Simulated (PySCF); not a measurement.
## Correlation energy of Ac (actinium, neutral)

[Rn] 5f1 6d1 7s1, one real determinant (an excited configuration). Calculation: PySCF 2.14, in cc-pVDZ-X2C (9s8p6d4f1g, 100 functions); scalar relativity by spin-free X2C-1e. Frozen: [Xe] 4f14 5d10; 11 electrons correlated.

| level | correlation energy (mhartree) |
| --- | --- |
| CCSD | -188.06 |
| (T) | -5.19 |
| CCSD(T) | -193.25 |

Diagnostics: T1 = 0.0090, D1 = 0.0339, largest double amplitude 0.039.

The real determinant used has ⟨L²⟩ near 18 against 30 for a pure H term, so it mixes terms. Spin-orbit coupling, absent here, splits the open shell strongly.

Cost of the coupled-cluster step: of the order of 20 core-seconds, for 11 correlated electrons.

Iterations:

```
CC2 = 0
CCSD nocc = (np.int64(7), np.int64(4)), nmo = (61, 61)
frozen orbitals [[0, 1, 2, 3, 4, 5, 6, 7, 8, 9, 10, 11, 12, 13, 14, 15, 16, 17, 18, 19, 20, 21, 22, 23, 24, 25, 26, 27, 28, 29, 30, 31, 32, 33, 34, 35, 36, 37, 38], [0, 1, 2, 3, 4, 5, 6, 7, 8, 9, 10, 11, 12, 13, 14, 15, 16, 17, 18, 19, 20, 21, 22, 23, 24, 25, 26, 27, 28, 29, 30, 31, 32, 33, 34, 35, 36, 37, 38]]
max_cycle = 100
direct = 0
conv_tol = 1e-08
conv_tol_normt = 1e-06
diis_space = 8
diis_start_cycle = 0
Init t2, MP2 energy = -0.169933170113368
Init E_corr(UCCSD) = -0.169933170117366
cycle = 1  E_corr(UCCSD) = -0.183282595416298  dE = -0.0133494253  norm(t1,t2) = 0.0441535
cycle = 2  E_corr(UCCSD) = -0.186784339082617  dE = -0.00350174367  norm(t1,t2) = 0.0142407
cycle = 3  E_corr(UCCSD) = -0.188157718597558  dE = -0.00137337951  norm(t1,t2) = 0.00588023
cycle = 4  E_corr(UCCSD) = -0.188070348406727  dE = 8.73701908e-05  norm(t1,t2) = 0.00100864
cycle = 5  E_corr(UCCSD) = -0.188051567584823  dE = 1.87808219e-05  norm(t1,t2) = 0.000265959
cycle = 6  E_corr(UCCSD) = -0.188058371106191  dE = -6.80352137e-06  norm(t1,t2) = 0.00010229
cycle = 7  E_corr(UCCSD) = -0.188059150126316  dE = -7.79020124e-07  norm(t1,t2) = 0.000307069
cycle = 8  E_corr(UCCSD) = -0.188059361580652  dE = -2.11454336e-07  norm(t1,t2) = 6.1522e-05
cycle = 9  E_corr(UCCSD) = -0.18805936088986  dE = 6.9079184e-10  norm(t1,t2) = 5.24795e-05
cycle = 10  E_corr(UCCSD) = -0.188059004307704  dE = 3.56582156e-07  norm(t1,t2) = 5.25033e-05
cycle = 11  E_corr(UCCSD) = -0.188059961441824  dE = -9.5713412e-07  norm(t1,t2) = 5.63699e-05
cycle = 12  E_corr(UCCSD) = -0.188059211794685  dE = 7.49647139e-07  norm(t1,t2) = 2.66908e-05
cycle = 13  E_corr(UCCSD) = -0.188059228433832  dE = -1.6639147e-08  norm(t1,t2) = 2.70252e-05
cycle = 14  E_corr(UCCSD) = -0.188059152093641  dE = 7.63401907e-08  norm(t1,t2) = 1.52416e-05
cycle = 15  E_corr(UCCSD) = -0.188059010921716  dE = 1.41171925e-07  norm(t1,t2) = 8.25215e-06
cycle = 16  E_corr(UCCSD) = -0.188059002428568  dE = 8.49314824e-09  norm(t1,t2) = 1.4173e-05
cycle = 17  E_corr(UCCSD) = -0.188059110709517  dE = -1.08280949e-07  norm(t1,t2) = 1.0711e-05
cycle = 18  E_corr(UCCSD) = -0.188059120150517  dE = -9.44099998e-09  norm(t1,t2) = 4.38466e-06
cycle = 19  E_corr(UCCSD) = -0.188059100510103  dE = 1.96404139e-08  norm(t1,t2) = 1.48998e-06
cycle = 20  E_corr(UCCSD) = -0.188059089469787  dE = 1.10403165e-08  norm(t1,t2) = 1.30527e-06
cycle = 21  E_corr(UCCSD) = -0.188059087071571  dE = 2.39821568e-09  norm(t1,t2) = 1.65233e-06
cycle = 22  E_corr(UCCSD) = -0.188059086805531  dE = 2.6604019e-10  norm(t1,t2) = 5.54585e-07
UCCSD converged
E(UCCSD) = -25701.36979602874  E_corr = -0.1880590868055308
UCCSD(T) correction = -0.00518522542397625
```

The reference is one real determinant that mixes LS terms of this configuration.
